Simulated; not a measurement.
Q: These are the eigenvalues of the occupied orbitals of an atom or ion with whole-number occupations (eV). All-electron calculation, scalar-relativistic Kohn-Sham, LDA (Slater exchange, VWN5 correlation), spin-polarised, spherical densities, finite nucleus; Fermi nuclear charge, rms radius of each element as measured or else 0.836 A^(1/3) + 0.57 fm. Program: a radial shooting solver on a logarithmic mesh with Libxc functionals.

| orbital | eigenvalue |
|---|---|
| 1s up | -98271.72 |
| 1s down | -98271.51 |
| 2s up | -21820.27 |
| 2s down | -21813.41 |
| 2p up | -19381.88 |
| 2p down | -19376.15 |
| 3s up | -8481.288 |
| 3s down | -8473.308 |
| 3p up | -7773.979 |
| 3p down | -7766.042 |
| 3d up | -7200.006 |

Which element is it, and in what charge state? The configuration may be excited. Open shells, if any, are filled with parallel spins first.

A: Z = 84, polonium, charge +65: Po65+ in [Ar] 3d1. The list shows which subshells hold electrons but not how many an open one holds; the 1s level, -3611.4 hartree, gives Z - s = 85.0 by -(Z - s)^2/2, which with screening and relativity narrows Z to a few neighbours, and the depths of the outer levels then fix element, charge and occupations together.

The calculation behind this took 0.12 s of wall time on one thread (processor not recorded).
